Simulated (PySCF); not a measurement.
Two-dimensional NMR puzzle

Compound of formula C3H16Si4. Correlations simulated from computed shifts and the bond graph:

HSQC (one-bond C–H):
```
  δH    δC
1.20  20.3
1.17  25.3
```

COSY cross peaks (H two or three bonds apart, from the bond graph; peaks can be absent where the dihedral angle is near 90°):
```
  δH    δH
1.20  1.17
```

HMBC (two and three bonds, from the bond graph):
```
  δH          δC
3.54        20.3
1.20        25.3
1.17  25.3, 20.3
```

One computed conformer, non-relativistic Hamiltonian, gas phase, one averaged value for each set of equivalent atoms. Geometry: GFN2-xTB; NMR shieldings at PBE0/pcSseg-1/GIAO; PySCF 2.14.0 with density-fitted response routines.

Shifts are taken against calculated references (same method and geometry level): TMS for ¹H (σ = 31.72 ppm) and ¹³C (σ = 186.93 ppm).

Exchangeable hydrogens are left out of these lists.

**Question.** Which molecule is this?

**Answer.** `[SiH3][Si](C(C)C)([SiH3])[SiH3]`.

Atoms are numbered as in `[CH3:1][CH:2]([CH3:3])[Si:4]([SiH3:5])([SiH3:6])[SiH3:7]` (H(Xn): hydrogen on atom n).

1. δC 25.3 is C1/C3, a methyl carbon (δH 1.17).
2. δC 20.3 is C2, an sp3 CH bonded to Si (δH 1.20).
3. COSY links 1.20–1.17.

The shifts were computed for this structure.

Shifts are as computed. Against solution values, carbons near 30 ppm lie about +3 ppm off and those near 130 ppm about +5 ppm. Of 1211 compounds with measured shifts, 218 miss one by over three times the rms of a fit or turn the order of signals round; such compounds aren't used in these exercises.

Timing: the PBE0/pcSseg-1 NMR shielding run behind this (23 atoms in its input) took 46 s of wall time on one thread of Arm Neoverse V2, with a peak memory of 0.96 GiB. The host was shared with other jobs.
